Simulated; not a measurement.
One geometry of Be(iPr)2 (C6H14Be), several levels of theory.

```yaml
crystal:
  periodic: [false, false, false]
  atoms:
    - {symbol: Be, position_ang: [0.002900, 0.006024, 0.001388]}
    - {symbol: C, position_ang: [-0.050509, 0.000941, 1.699190]}
    - {symbol: C, position_ang: [-0.668051, -1.291560, 2.273554]}
    - {symbol: C, position_ang: [-0.741398, 1.251404, 2.282677]}
    - {symbol: C, position_ang: [0.052896, 0.005433, -1.696675]}
    - {symbol: C, position_ang: [0.733925, -1.252805, -2.275234]}
    - {symbol: C, position_ang: [0.675099, 1.290453, -2.282245]}
    - {symbol: H, position_ang: [1.019395, 0.030597, 2.026742]}
    - {symbol: H, position_ang: [-0.143149, -2.206894, 1.926492]}
    - {symbol: H, position_ang: [-1.736710, -1.400948, 1.986456]}
    - {symbol: H, position_ang: [-0.639730, -1.304076, 3.387709]}
    - {symbol: H, position_ang: [-0.714085, 1.257123, 3.396916]}
    - {symbol: H, position_ang: [-0.269787, 2.197906, 1.942872]}
    - {symbol: H, position_ang: [-1.814516, 1.301393, 1.995743]}
    - {symbol: H, position_ang: [-1.018554, -0.020260, -2.019723]}
    - {symbol: H, position_ang: [0.259491, -2.194528, -1.926120]}
    - {symbol: H, position_ang: [1.808419, -1.306270, -1.994181]}
    - {symbol: H, position_ang: [0.700110, -1.266180, -3.389198]}
    - {symbol: H, position_ang: [0.641567, 1.295577, -3.396291]}
    - {symbol: H, position_ang: [0.156972, 2.211056, -1.939065]}
    - {symbol: H, position_ang: [1.745716, 1.395594, -2.000999]}
basis:
  gaussian: {orbitals: def2-TZVP, initial_orbitals: start.molden}
hamiltonian: {xc: pbe0, dispersion: d4}
scf: {omitted_lower_state_checks: [starts]}
output: {orbitals: {seedname: orbitals}}
```

The file start.molden holds the orbitals of an earlier run on this structure, at another level or in another basis.

```sh
$ dft run in.yaml --threads 4 --pin off --events-out ev --progress --plain --max-ram 4787MiB
```

Output, abridged:

```
Functional definition: PBE0
1837 factors; their error is unknown
mean field evaluation 1: about -6652.2571 eV, gradient 2.0e2 eV
mean field evaluation 2: about -6720.2782 eV, gradient 1.2e2 eV
mean field evaluation 4: about -6843.8318 eV, gradient 1.5e1 eV
mean field evaluation 8: about -6845.2443 eV, gradient 4.7e-4 eV
mean field -6845.24429236 eV, -251.5580878709 hartree, gradient 6.4e-6 eV, S^2 0.000000; 0 other end points of the search recorded, 0 dependent functions left out
reference -6845.24433964 eV, -251.5580896085 hartree; 27, 27 occupied and 262, 262 virtual orbitals, 1837 factors
Total energy: -6845.56955527 eV, -251.5700410623 hartree
Checks for a lower state left out: starts
```

It took 2.8 s on 4 threads of Intel Xeon 6975P-C on a shared host, peak host memory 0.86 GiB.

The first input with `gaussian: {orbitals: def2-SVP, initial_orbitals: start.molden}`, `correlation: {method: ccsd_t}` and without the key `hamiltonian` (abridged; 14 s):

```
Functional definition: HF
mean field -6797.37024479 eV, -249.7987490729 hartree, gradient 2.4e-6 eV, S^2 0.000000
6 core orbitals not correlated: weight in the atoms' cores, before any rotation towards them, 1.000 or more for the frozen orbitals, at most 0.000 for the correlated occupied ones
second order -24.59981901 eV of doubles, -0.00000000 eV of singles
cycle   1  -26.27012545 eV  change    -1.7e0 eV  update   9.9e-2
cycle   2  -26.97876855 eV  change   -7.1e-1 eV  update   2.9e-2
cycle   3  -27.06538860 eV  change   -8.7e-2 eV  update   9.5e-3
cycle   4  -27.06730757 eV  change   -1.9e-3 eV  update   2.7e-3
cycle   5  -27.06785455 eV  change   -5.5e-4 eV  update   8.8e-4
cycle   6  -27.06774328 eV  change    1.1e-4 eV  update   2.8e-4
cycle   7  -27.06768268 eV  change    6.1e-5 eV  update   9.0e-5
cycle   8  -27.06767518 eV  change    7.5e-6 eV  update   3.2e-5
perturbative correction -0.80329758 eV, -0.0295206415 hartree
Total energy: -6825.24121754 eV, -250.8229884300 hartree
Checks for a lower state left out: starts
```

First input, but with `hamiltonian: {xc: hf}` (abridged; 1.6 s):

```
Functional definition: HF
mean field -6804.54833875 eV, -250.0625391606 hartree, gradient 1.0e-5 eV, S^2 0.000000
Total energy: -6804.54833875 eV, -250.0625391606 hartree
Checks for a lower state left out: starts
```

As the first input, with `gaussian: {orbitals: def2-SVP, initial_orbitals: start.molden}`, `hamiltonian: {xc: pbe, dispersion: d4}` (abridged; 0.95 s):

```
Functional definition: PBE
mean field -6836.37909191 eV, -251.2322977634 hartree, gradient 9.7e-6 eV, S^2 0.000000
Total energy: -6836.76204685 eV, -251.2463710980 hartree
Checks for a lower state left out: starts
```

As the first input, with `hamiltonian: {xc: pbe, dispersion: d4}`, `output: {forces: true, orbitals: {seedname: orbitals}}` (abridged; 2.2 s):

```
Functional definition: PBE
mean field -6843.76714592 eV, -251.5038037404 hartree, gradient 1.4e-5 eV, S^2 0.000000
Total energy: -6844.15012109 eV, -251.5178778185 hartree
Atom 0 force     0.000249    -0.000588    -0.003073 eV/Å
Atom 1 force     0.199154     0.005908     0.119614 eV/Å
Atom 2 force    -0.120525    -0.206285     0.115283 eV/Å
Atom 3 force    -0.132112     0.197764     0.117279 eV/Å
Atom 4 force    -0.199160    -0.004329    -0.116217 eV/Å
Atom 5 force     0.130452    -0.199383    -0.116652 eV/Å
Atom 6 force     0.120890     0.204069    -0.118080 eV/Å
Atom 7 force    -0.258313    -0.007392    -0.052487 eV/Å
Atom 8 force    -0.131069     0.252052     0.076453 eV/Å
Atom 9 force     0.281748     0.041658     0.056721 eV/Å
Atom 10 force     0.004271     0.023190    -0.275880 eV/Å
Atom 11 force     0.005561    -0.020722    -0.276109 eV/Å
Atom 12 force    -0.116550    -0.259667     0.073866 eV/Å
Atom 13 force     0.283771    -0.025676     0.056340 eV/Å
Atom 14 force     0.257825     0.005907     0.051278 eV/Å
Atom 15 force     0.117378     0.258644    -0.076553 eV/Å
Atom 16 force    -0.284076     0.026874    -0.054097 eV/Å
Atom 17 force    -0.003671     0.022492     0.275073 eV/Å
Atom 18 force    -0.002735    -0.020908     0.275327 eV/Å
Atom 19 force     0.129497    -0.253232    -0.074227 eV/Å
Atom 20 force    -0.282586    -0.040376    -0.053858 eV/Å
Dipole moment:     0.000377     0.000658     0.000210 e Å
Checks for a lower state left out: starts
```

The first input with `hamiltonian: {xc: {name: CAM-B3LYP}, dispersion: d4}` (abridged; 3.1 s):

```
Functional definition: CAM-B3LYP
mean field -6849.78691937 eV, -251.7250263345 hartree, gradient 1.1e-5 eV, S^2 0.000000
Total energy: -6850.11304624 eV, -251.7370112758 hartree
Checks for a lower state left out: starts
```

The first input with `hamiltonian: {xc: r2scan, dispersion: d4}` (abridged; 2.8 s):

```
Functional definition: r2SCAN
mean field -6849.54867714 eV, -251.7162710940 hartree, gradient 1.8e-5 eV, S^2 0.000000
Total energy: -6849.65779470 eV, -251.7202810903 hartree
Checks for a lower state left out: starts
```

Geometry: PBE-D4/def2-SVP.

Correlated methods freeze 6 core orbitals. Another isomer (singlet) lies 0.58 eV lower at PBE0-D4/def2-TZVP; other spin states weren't run for this one.
